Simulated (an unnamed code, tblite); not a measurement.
Spin states of Cu(SMe2)(N(SiH3)2) (C2H12CuNSSi2), each relaxed with r2SCAN-D4/def2-SVP in the unnamed code. Electronic energies in the gas phase.

The 6-31G sets use Cartesian d functions. The xTB rows come from tblite. Correlated methods freeze 27 core orbitals.

Singlet geometry:

```tsv
atom	x (Å)	y (Å)	z (Å)
Cu1	0.180	-0.177	0.533
S2	-1.827	-0.147	1.310
C3	-2.775	-1.149	0.120
C4	-2.449	1.513	0.889
H5	-2.582	-0.815	-0.909
H6	-3.847	-1.084	0.357
H7	-2.436	-2.188	0.238
H8	-2.275	1.735	-0.173
H9	-3.521	1.575	1.129
H10	-1.893	2.228	1.509
N11	1.857	-0.196	-0.202
Si12	1.884	0.152	-1.886
Si13	3.195	-0.488	0.841
H14	2.583	1.437	-2.241
H15	0.475	0.288	-2.400
H16	2.539	-0.918	-2.716
H17	4.059	-1.635	0.393
H18	2.711	-0.821	2.222
H19	4.121	0.690	0.986
```

Triplet geometry:

```xyz
19

Cu    0.8676    0.2658   -1.5315
S     0.3499   -1.6232   -0.1334
C    -0.2067   -2.7730   -1.4162
C    -1.2423   -1.1287    0.5780
H    -0.9012   -2.2683   -2.1049
H    -0.6773   -3.6521   -0.9497
H     0.6888   -3.0814   -1.9726
H    -1.8838   -0.6708   -0.1902
H    -1.7394   -2.0039    1.0212
H    -1.0222   -0.3905    1.3611
N     0.7936    1.5229   -0.1082
Si   -0.6393    2.4947   -0.0862
Si    1.9493    1.2851    1.1604
H    -1.5472    2.2319    1.0855
H    -1.4318    2.2114   -1.3271
H    -0.3004    3.9544   -0.0567
H     2.3915    2.5994    1.7293
H     3.1459    0.5563    0.6364
H     1.4049    0.4702    2.3048
```

Only these spin states were relaxed. Higher spins weren't run and may lie lower.

Second-order perturbation terms are unreliable where d shells bring near-degenerate states, and here MP2/def2-TZVP lies more than 0.4 eV from the median of the functionals without such a term.

| level | triplet − singlet (kJ/mol) | lowest of these |
| --- | --- | --- |
| GFN1-xTB | 349.0 | singlet |
| GFN2-xTB | 432.0 | singlet |
| HF/6-31G | -29.5 | triplet |
| HF/def2-TZVP | 86.7 | singlet |
| PBE-D4/def2-TZVP | 263.3 | singlet |
| revPBE-D4/def2-TZVP | 253.1 | singlet |
| r2SCAN-D4/def2-TZVP | 257.1 | singlet |
| MP2/def2-TZVP | 421.7 | singlet |

```tsv
state	donor atoms	mean metal–ligand distance (Å)	range (Å)	Mulliken spin on the metal (PBE0)
singlet	2	1.992	1.83–2.15	0
triplet	2	2.153	1.90–2.41	1.53
```

⟨S²⟩ at PBE0-D4/def2-TZVP: singlet 0.00 (pure 0.00), triplet 2.01 (pure 2.00).

The xTB methods have no spin-polarisation term.

Time and hardware: 16 timed runs behind this (inputs of 19 atoms), on Arm Neoverse V1. Among them: revPBE-D4/def2-TZVP single point in the unnamed code (2 runs), 6 to 14 s each on 4 threads; PBE-D4/def2-TZVP single point in the unnamed code (2 runs), 6.5 to 15 s each on 4 threads; r2SCAN-D4/def2-TZVP single point in the unnamed code (2 runs), 15 to 32 s each on 4 threads; r2SCAN-D4/def2-SVP relaxation in the unnamed code (2 runs), 50 s to 6.7 min each on 4 threads. The times give a sense of scale, and aren't a controlled comparison. The hosts were shared, and the unnamed code was a development build.
